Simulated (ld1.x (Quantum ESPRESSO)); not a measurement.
Building the RRKJ potential for No (PBE, fully relativistic).

ld1.x (Quantum ESPRESSO) 7.5 input, shortened:

```
&input
   title='No', zed=102., rel=2, dft='PBE', iswitch=3,
   config='[Rn] 5f14 6d0 7s1 7p0', rel_dist='average'
 /
 &inputp
   pseudotype=2, tm=.false., lloc=0,
   nlcc=.false.
 /
4
6P  2  1   6.00   0.00  1.50  1.50  0.0
6D  3  2   0.00   0.00  2.55  2.55  0.0
5F  4  3  14.00   0.00  1.20  1.20  0.0
6S  1  0   2.00   0.00  1.40  1.40  0.0
 &test
   configts(1)='5f14 6s2 6p6 6d0 7s1 7p0'
 /
```

Open shells are filled in proportion to 2j + 1 (rel_dist='average').

Occupied shells without a wave of their own: 7s. They enter only through the test configuration that unscreens the potential.

All-electron outer shells of the reference configuration (PBE, scalar-relativistic, ld1.x):

```tsv
shell	level (eV)	outermost node (bohr)	outermost maximum (bohr)
5p	-309.33	0.35	0.59
5d	-153.51	0.36	0.65
6s	-71.07	0.64	1.09
6p	-32.65	0.73	1.35
5f	-12.80	0.36	0.79
7s	-9.79	1.44	2.93
6d	-5.98	0.88	2.20
7p	-5.16	1.91	4.26
```

**Question.** Does the generator finish with these settings?

**Answer.** No. ld1.x (Quantum ESPRESSO) 7.5 stopped with "compute_phi: phi has nodes before r_c": the RRKJ expansion in Bessel functions gave a pseudo-wave with a node inside its radius. Before that it printed "This function has    1 nodes for 0 < r <    1.492".

Timing: the calculation behind this lasted 0.29 s of wall time on one thread (processor not recorded).
